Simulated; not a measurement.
Species: Tc IV. Configuration: [Kr] 4d4 (the NIST ground configuration).

Calculated with a radial shooting solver on a logarithmic mesh with Libxc functionals: Dirac Kohn-Sham, LDA (Slater exchange, Perdew-Zunger correlation), spin-unpolarised, spherical densities, finite nucleus; open shells fill j = l - 1/2 first; Fermi nuclear charge, rms radius 4.4112 fm.

Energy parts (eV):
| part | energy |
|---|---|
| total | -116463.913 |
| kinetic | 120943.687 |
| electron-nucleus | -280335.162 |
| Hartree | 46279.695 |
| exchange-correlation | -3352.133 |

Orbitals (lengths in bohr, moments of r in powers of bohr; r(max) is where P^2 peaks):
orbital  occ.  eigenvalue (eV)   <1/r>   r(max)     <r^2>      <r^4>
1s1/2       2        -20860.12   44.66  0.02231  0.001589  6.543e-06
2s1/2       2        -3002.769   10.19   0.1264   0.02638   0.001200
2p1/2       2        -2773.266   10.17  0.09815   0.01985  0.0007926
2p3/2       4        -2655.210   9.663   0.1021   0.02121  0.0008923
3s1/2       2        -547.8870   3.502   0.3729    0.1983    0.06083
3p1/2       2        -459.6112   3.406   0.3596    0.1954    0.06224
3p3/2       4        -439.8469   3.282   0.3691    0.2054    0.06866
3d3/2       4        -283.0483   3.102   0.3092    0.1894    0.06908
3d5/2       6        -279.2442   3.070   0.3120    0.1926    0.07130
4s1/2       2        -103.5414   1.309   0.9461     1.251      2.350
4p1/2       2         -77.4261   1.193    1.001     1.480      3.422
4p3/2       4         -74.3645   1.156    1.026     1.556      3.780
4d3/2       4         -35.4687  0.8724    1.231     2.697      12.74
4d5/2       0         -35.1193  0.8644    1.242     2.741      13.14
5s1/2       0         -27.9756  0.5051    2.365     7.471      80.14
5p1/2       0         -21.7591  0.4413    2.686     9.762      138.2
5p3/2       0         -21.2837  0.4323    2.743     10.14      148.8

The highest occupied level is 4d3/2 at -35.469 eV. Summed over all electrons, <r^2> = 26.18 bohr^2, which gives a Langevin (diamagnetic) susceptibility term of -20.7 x 10^-6 cm^3/mol. The electron density at the nucleus is 9.971e+04 e/bohr^3. The density falls to 0.001 e/bohr^3 at r = 3.26 bohr.

Run time: the run behind this took 0.11 s (wall time) on one thread (processor not recorded).
